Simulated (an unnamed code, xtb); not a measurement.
One start, two levels: C6H8 (intended: SMILES C1=C=CCCC1), force-field geometry of the drawing.

```xyz
14

C     -0.3657     1.1491    -1.1996
C     -1.1105     1.0602    -0.1565
C     -1.3234     0.4650     0.9620
C     -0.3185    -0.6534     1.1651
C      0.9821    -0.4777     0.2839
C      0.7157     0.0852    -1.1690
H     -0.6953     1.6346    -2.1082
H     -2.2792     0.5032     1.4668
H     -0.8071    -1.6160     0.9015
H     -0.0321    -0.6963     2.2373
H      1.5185    -1.4481     0.2145
H      1.6553     0.2354     0.8079
H      0.4030    -0.7516    -1.8298
H      1.6574     0.5105    -1.5759
```
Charge 0, spin multiplicity 1.

With GFN2-xTB in xtb the first stationary point (minimum) lies 193.2 kJ/mol below the start; the intended bonds are there; point group C2.

**Question.** What does PBE-D3(BJ)/def2-TZVP, restricted as run in the unnamed code give from the same start?

**Answer.** The same connectivity: the first stationary point (minimum) lies 217.7 kJ/mol below the start; the intended bonds are there; point group C1.
Bonds (Å): C1–C2 1.323, C1–C6 1.529, C1–H7 1.092, C2–C3 1.324, C3–C4 1.521, C3–H8 1.092, C4–C5 1.563, C4–H9 1.099, C4–H10 1.100, C5–C6 1.561, C5–H11 1.102, C5–H12 1.100, C6–H13 1.103, C6–H14 1.101; angles (°): C2–C1–C6 113.0, C2–C1–H7 125.8, C6–C1–H7 119.8, C1–C2–C3 133.0, C2–C3–C4 109.5, C2–C3–H8 126.0, C4–C3–H8 121.6, C3–C4–C5 104.4, C3–C4–H9 111.5, C3–C4–H10 112.6, C5–C4–H9 110.4, C5–C4–H10 110.0, H9–C4–H10 107.9, C4–C5–C6 115.3 (the first ones only).  Bonds are judged by distance (1.2 times the sum of covalent radii, 1.32 for bridging hydrogen, 1.5 where pieces are held stiffly; atoms across a flat four-ring of two O, N, S or halogen bridges, and doubly bridged s-block atoms, are not joined).
